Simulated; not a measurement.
Values are calculated unless marked as measured or tabulated.
Problem. These are the eigenvalues of the occupied orbitals of an atom or ion with whole-number occupations (eV). Level of theory: Dirac Kohn-Sham, PBE, spin-unpolarised, spherical densities, finite nucleus; Fermi nuclear charge, rms radius of each element as measured or else 0.836 A^(1/3) + 0.57 fm (a radial shooting solver on a logarithmic mesh with Libxc functionals).

orbital  eigenvalue
1s1/2     -115667.8
2s1/2     -21622.30
2p1/2     -20873.16
2p3/2     -17046.47
3s1/2     -5474.734
3p1/2     -5128.984
3p3/2     -4247.361
3d3/2     -3691.329
3d5/2     -3512.385
4s1/2     -1411.280
4p1/2     -1254.499
4p3/2     -1024.681
4d3/2     -772.7126
4d5/2     -730.4262
4f5/2     -399.3773
4f7/2     -388.3630
5s1/2     -330.4912
5p1/2     -269.5237
5p3/2     -215.2457
5d3/2     -125.5690
5d5/2     -117.5229
6s1/2      -69.8968
6p1/2      -52.1698
6p3/2      -43.0489
5f5/2      -25.8457

Which element is it, and in what charge state? The configuration may be excited. Open shells, if any, fill j = l - 1/2 first.

Solution. Z = 92, uranium, charge +3: U3+ in [Rn] 5f3. The list shows which subshells hold electrons but not how many an open one holds; the 1s level, -4250.7 hartree, gives Z - s = 92.2 by -(Z - s)^2/2, which with screening and relativity narrows Z to a few neighbours, and the depths of the outer levels then fix element, charge and occupations together.

Time and hardware: the calculation behind this took 0.25 s on one thread (processor not recorded).
